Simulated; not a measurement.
Consider the hydrogenolysis of the Si–C bond: `C[SiH2]C(=N)N` + H₂ → `N=C(N)[SiH3]` + CH₄.

Calculated with an electronic-structure code (gas phase, PBE0-D4/def2-TZVP geometries, no zero-point term in ΔE). CCSD(T)/CBS adds triple-zeta CCSD(T) − MP2 to the extrapolated MP2 energy (def2 sets, frozen cores). This one scheme is used for every species. DFT in def2-TZVPP. B3LYP here is the variant with VWN-RPA as its local correlation; programs differ in this. One conformer a species, not always the lowest.

```tsv
level	ΔE (kJ/mol)	difference from CCSD(T)/CBS
r2SCAN-D4	-18.0	1.5
B3LYP-D4	-22.9	-3.4
ωB97M-V	-19.0	0.5
B2PLYP	-26.7	-7.2
PBE	-23.5	-4.0
r2SCAN	-19.6	-0.1
B3LYP	-31.8	-12.3
MP2/def2-TZVPP	-16.8	2.7
SCS-MP2/def2-TZVPP	-23.2	-3.7
CCSD/def2-TZVPP	-25.7	-6.2
CCSD(T)/def2-TZVPP	-21.8	-2.3
HF/def2-QZVPP	-42.7	-23.2
MP2/def2-QZVPP	-15.4	4.1
SCS-MP2/def2-QZVPP	-21.8	-2.3
HF/CBS(def2)	-42.7	-23.2
CCSD/CBS(def2)	-23.4	-3.9
CCSD(T)/CBS	-19.5	0
```

Largest T1 diagnostic among the species: 0.014.

In def2-TZVPP, CCSD(T) changes the Hartree–Fock value by +21.0 kJ/mol (the triples alone add +3.9 kJ/mol) and MP2 changes it by +26.0 kJ/mol. The D4 term adds +8.9 kJ/mol with B3LYP and +5.0 kJ/mol with PBE0; it sums over pairs of atoms, weighted by their polarisabilities, and B3LYP, whose exchange is more repulsive, gets the larger term.

CCSD(T)/CBS has its own doubt, a few kJ/mol and more with outer-core shells, so smaller differences from it don't rank the levels.

Wall-clock times of runs on species here (2 to 13 atoms): B97M-V/def2-TZVPP single point (3 runs), 0.15 to 16 s each on 2 threads; CCSD(T)/def2-TZVPP single point (4 runs), 0.1 s to 3.7 min each on 2 to 4 threads. They ran on Arm Neoverse N1 or Arm Neoverse V1 (where recorded). Some hosts were shared, so the times are rough. The program was a development build.
